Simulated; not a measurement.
Values are calculated unless marked as measured or tabulated.
Al V, 9 electrons, occupied as 1s1 2s2 2p5 3s1 (not the ground configuration). Level of theory: scalar-relativistic Kohn-Sham, SCAN, spin-unpolarised, spherical densities, finite nucleus; meta-GGA in the generalised Kohn-Sham scheme; Fermi nuclear charge, rms radius 3.061 fm (a radial shooting solver on a logarithmic mesh with Libxc functionals).

Normalised radial functions P(r) = r R(r), r in bohr:

r,2s
0.01219,0.2760
0.01374,0.3045
0.01537,0.3329
0.0172,0.3630
0.01939,0.3969
0.02169,0.4297
0.02445,0.4658
0.02735,0.4998
0.03059,0.5334
0.03449,0.5679
0.03858,0.5977
0.04349,0.6253
0.04865,0.6456
0.05441,0.6587
0.06135,0.6624
0.06862,0.6538
0.07737,0.6291
0.08654,0.5889
0.09758,0.5252
0.1091,0.4439
0.1221,0.3402
0.1376,0.2045
0.154,0.0548
0.1736,-0.1273
0.1942,-0.3133
0.2172,-0.5086
0.2448,-0.7190
0.2739,-0.9073
0.3088,-1.0901
0.3454,-1.2288
0.3894,-1.3344
0.4356,-1.3854
0.4872,-1.3864
0.5493,-1.3322
0.6144,-1.2344
0.6927,-1.0891
0.7748,-0.9278
0.8667,-0.7555
0.9771,-0.5749
1.093,-0.4214
1.232,-0.2832
1.378,-0.1829
1.542,-0.1109
1.738,-0.0602
1.944,-0.0318
2.192,-0.0144
2.452,-0.0061
2.765,-0.0022
3.092,-0.0007
3.459,-0.0002
3.9,0.0000
4.362,0.0000
4.918,0.0000
5.501,0.0000

2s: eigenvalue -208.41 eV, 1 radial node at r = 0.160 bohr, <r> = 0.564 bohr, 90 % of the charge inside 0.881 bohr.

Run time: the run behind this needed 0.1 s of wall time on one thread (processor not recorded).
